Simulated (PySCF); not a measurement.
H$_{3}$BClF$_{2}$N (SMILES FB(F)Cl.N), singlet, geometry from GFN2-xTB; PBE0/6-31G, IEF-PCM(water) in PySCF.

Starting point, a job that works:

Input for PySCF:
```python
from pyscf import gto, scf, dft, solvent

mol = gto.Mole()
mol.atom = '''
    B     0.22600591    0.21040067    0.20681050
    F     0.35233987    1.54360372    0.02260984
    F     0.72285462   -0.20334995    1.39398515
    Cl   -1.41188679   -0.46823370   -0.21518980
    N     1.26048615   -0.47541875   -0.94587341
    H     1.25023407   -1.48661111   -0.82833402
    H     2.20069894   -0.10981192   -0.80199388
    H     0.92095964   -0.22996029   -1.87373899
'''
mol.basis = '6-31g'
mol.verbose = 4
mol.build()

mf = dft.RKS(mol)
mf.xc = 'pbe0'
mf = mf.PCM()
mf.with_solvent.method = 'IEF-PCM'
mf.with_solvent.eps = 78.3553
mf.kernel()
```

It converges to -740.97356 Eh.

Edit:
```diff
 mf = mf.PCM()
-mf.with_solvent.method = 'IEF-PCM'
+mf.with_solvent.method = 'IEFPCM-SMD'
 mf.with_solvent.eps = 78.3553
```

### Question
What does the program do after this edit?

### Answer
The model's name is misspelt. The program stops before any SCF cycle: `RuntimeError: Unknown implicit solvent model: IEFPCM-SMD`.

Edit:
```diff
 mf.with_solvent.method = 'IEF-PCM'
-mf.with_solvent.eps = 78.3553
+mf.with_solvent.eps = 'water'
 mf.kernel()
```

### Question
What does the program do after this edit?

### Answer
Eps was given the solvent's name. The program stops before any SCF cycle: `TypeError: unsupported operand type(s) for -: 'str' and 'float'`.
